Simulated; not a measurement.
The plutonium ion Pu0.5+, 93.5 electrons, occupied as [Rn] 5f6 7s1.5 (fractional occupations, a model configuration). All-electron calculation, scalar-relativistic Kohn-Sham, SCAN, spin-unpolarised, spherical densities, finite nucleus; meta-GGA in the generalised Kohn-Sham scheme; Fermi nuclear charge, rms radius 5.8948 fm. Program: a radial shooting solver on a logarithmic mesh with Libxc functionals.

Radial electron density D(r) = 4 pi r^2 rho(r):

r (bohr)  D(r) (e/bohr)
0.000862          20.39
0.001012          25.05
0.001187          30.62
0.001393          37.19
0.001635          44.85
0.001918          53.65
0.002251          63.55
0.002642          74.43
0.0031            86.05
0.003638          97.98
0.00427           109.6
0.005011          120.2
0.00588           128.8
0.0069            134.6
0.008097          136.8
0.009502          135.3
0.01115           130.8
0.01309           125.0
0.01536           120.5
0.01802           120.5
0.02115           127.4
0.02482           141.7
0.02912           160.5
0.03418           177.7
0.04011           186.0
0.04707           181.1
0.05523           165.9
0.06481           150.9
0.07606           147.8
0.08855           159.0
0.1039            175.5
0.1219            178.2
0.1431            158.0
0.1679            127.6
0.1971            111.2
0.2313            117.8
0.2714            130.1
0.3185            123.6
0.3737            95.14
0.4386            64.09
0.5147            47.14
0.604             42.57
0.7088            39.55
0.8318            32.28
0.9761            23.63
1.145             17.31
1.344             13.26
1.577             10.07
1.851             7.015
2.172             4.362
2.549             2.477
2.992             1.390
3.511            0.8472
4.12             0.5458
4.835            0.3255
5.673            0.1618
6.658           0.06327
7.813           0.01851
9.169          0.003897
10.76         0.0005735

D(r) has 4 maxima, at r = 0.00823, 0.0411, 0.115, 0.282 bohr, and minima at 0.0166, 0.0725, 0.202 bohr, inside which lie 1.83, 10.82, 30.11 electrons.

Time and hardware: the run behind this needed 0.14 s on one thread (processor not recorded).
